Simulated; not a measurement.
`CO[SiH2]CN` + `NB(F)[SiH2]Cl` → `NC[SiH2][SiH2]Cl` + `COB(N)F`  (redistribution)

Isolated molecules relaxed with PBE0-D4/def2-TZVP; ΔE leaves out vibrations. CBS: MP2 limit from def2 TZ/QZ plus the TZ coupled-cluster correction, frozen cores. This one scheme is used for every species. Functionals use def2-TZVPP. B3LYP here is the variant with VWN-RPA as its local correlation; programs differ in this. One conformer a species, not always the lowest.

`CO[SiH2]CN`:

```xyz
14

C     1.885   -0.165   -0.948
O     0.921   -1.181   -0.774
Si   -0.679   -0.890   -0.564
C    -1.066   -0.049    1.069
N    -0.550    1.318    1.073
H     2.857   -0.641   -1.091
H     1.664    0.443   -1.833
H     1.930    0.494   -0.076
H    -1.348   -2.213   -0.626
H    -1.182   -0.003   -1.659
H    -2.146   -0.138    1.276
H    -0.557   -0.623    1.852
H    -0.739    1.781    1.953
H    -0.991    1.869    0.348
```

`NB(F)[SiH2]Cl`:

Cartesian coordinates in Å:
```
N 0.691 0.158 -1.458
B 0.085 0.766 -0.370
F -0.082 2.097 -0.369
Si -0.552 -0.327 1.215
Cl -0.102 -2.318 0.828
H 0.835 -0.837 -1.499
H 1.019 0.669 -2.263
H 0.125 0.036 2.486
H -2.019 -0.244 1.430
```

`NC[SiH2][SiH2]Cl`:

Cartesian coordinates in Å:
```
N 1.996 -0.662 -1.240
C 1.117 0.214 -0.475
Si -0.305 -0.782 0.264
Si -1.858 0.648 1.274
Cl -2.460 2.049 -0.128
H 2.787 -0.151 -1.612
H 1.505 -1.064 -2.029
H 1.682 0.635 0.364
H 0.708 1.070 -1.033
H -1.005 -1.530 -0.819
H 0.187 -1.761 1.271
H -3.075 -0.063 1.745
H -1.279 1.398 2.419
```

`COB(N)F`:

```xyz
10

C    -0.300   -1.037   -1.302
O    -0.580    0.024   -0.414
B     0.296    0.342    0.576
N     0.024    1.391    1.463
F     1.440   -0.353    0.712
H    -1.115   -1.083   -2.026
H    -0.241   -1.993   -0.775
H     0.640   -0.876   -1.836
H    -0.815    1.938    1.402
H     0.651    1.647    2.201
```

```json
{"level": "B3LYP-D4", "ΔE (kcal/mol)": "-9.2"}
{"level": "PBE0", "ΔE (kcal/mol)": "-11.5"}
```

(1) What does CCSD(T)/CBS give? (An estimate is asked.)

Largest T1 diagnostic among the species: 0.012.

Answers

(1) Computed: -9.3 kcal/mol. The listed levels differ from it by 0.1, -2.2 kcal/mol.

In def2-TZVPP, CCSD(T) changes the Hartree–Fock value by +1.0 kcal/mol (the triples alone add +0.2 kcal/mol) and MP2 changes it by +1.7 kcal/mol.

CCSD(T)/CBS has its own doubt, a few kJ/mol and more with outer-core shells, so smaller differences from it don't rank the levels.

Wall-clock times of runs on species here (9 to 14 atoms): PBE0-D4/def2-TZVPP single point (4 runs), 2.8 to 4.4 s each on 2 to 4 threads; B3LYP-D4/def2-TZVPP single point (4 runs), 4.2 to 8 s each on 2 to 4 threads; PBE0-D4/def2-TZVP relaxation (4 runs), 15 to 52 s each on 2 to 4 threads, plus one NVIDIA H100 GPU for one of the runs; CCSD(T)/def2-TZVPP single point (4 runs), 6 s to 6.1 min each on 2 to 4 threads, plus one NVIDIA H100 GPU for one of the runs; PBE0-D4/def2-TZVP vibrational analysis, 2.4 min on 4 threads. They ran on various AMD EPYC, Arm Neoverse and Intel Xeon processors (where recorded). Some hosts and some GPUs were shared, and the program was a development build.
